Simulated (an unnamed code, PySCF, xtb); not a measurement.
Energy difference R1 → P1, each structure at its B3LYP-D3(BJ)/def2-TZVP stationary point, reached from a drawn start; harmonic modes at that level show minima.
R1, BGeH7O2 (SMILES B[O][GeH3].O) (charge 0, multiplicity 1):
```xyz
11

O      0.51498     0.20837     0.13843
Ge    -1.21262     0.18754     0.73075
H     -1.51993    -1.27054     1.07107
H     -2.05281     0.72613    -0.42924
H     -1.25488     1.10840     1.96043
B      1.54964     0.88695     0.66616
H      1.39989     1.58050     1.63425
H      2.61652     0.77554     0.13597
O     -0.22886    -1.69284    -1.82911
H      0.35519    -1.09996    -1.33248
H     -0.16701    -1.40990    -2.74644
```
P1, BGeH7O2 (SMILES BO.[OH][GeH3]) (charge 0, multiplicity 1):
```xyz
11

Ge    -1.3033    -1.4037     1.0569
H     -0.9840    -2.4737    -0.0005
H     -2.5138    -0.5491     0.6804
H     -1.4361    -2.0343     2.4531
O      0.0542    -0.2053     1.1025
H      0.9134    -0.5985     1.2863
B      1.3143     1.5342    -1.6335
H      1.4789     2.2612    -2.5680
H      2.0963     0.6568    -1.3773
O      0.2256     1.7221    -0.8721
H      0.1544     1.0905    -0.1279
```

```csv
level,reaction energy (kcal/mol),"minus MP2/CBS(aug-cc-pVTZ, aug-cc-pVQZ) + ΔCCSD(T)/aug-cc-pVTZ"
GFN2-xTB,-3.14,-2.16
HF/aug-cc-pVTZ,-1.23,-0.24
PBE/def2-TZVPPD,-2.36,-1.37
revPBE/def2-TZVPPD,-2.59,-1.60
r2SCAN-D4/def2-TZVPPD,-1.65,-0.67
B3LYP-D3(BJ)/def2-TZVPPD,-1.25,-0.27
PBE0/def2-TZVPPD,-2.13,-1.14
PBE0-D3(BJ)/def2-TZVPPD,-1.71,-0.72
CAM-B3LYP-D3(BJ)/def2-TZVPPD,-1.56,-0.57
B2PLYP-D3(BJ)/def2-TZVPPD,-1.08,-0.09
MP2/aug-cc-pVDZ,-0.53,0.45
"MP2/CBS(aug-cc-pVTZ, aug-cc-pVQZ)",-0.88,0.11
SCS-MP2/aug-cc-pVTZ,-0.84,0.14
"MP2/CBS(aug-cc-pVTZ, aug-cc-pVQZ) + ΔCCSD(T)/aug-cc-pVTZ",-0.98,0.00
```

 The comparison column counts from a level with limits of its own.

P less R. No zero-point or thermal terms; no spin–orbit coupling. One arrangement of each flexible species, with no search for the lowest. No counterpoise correction.

Correlated levels freeze the cores. In cc and def2 sets filled d and f shells under p-block atoms count as core. CBS: X⁻³ extrapolation of the correlation energy, Hartree–Fock from the larger set.

Codes used: unnamed code; PySCF for the D3/D4 terms; xtb for the GFN methods. Each number belongs to the level named beside it.
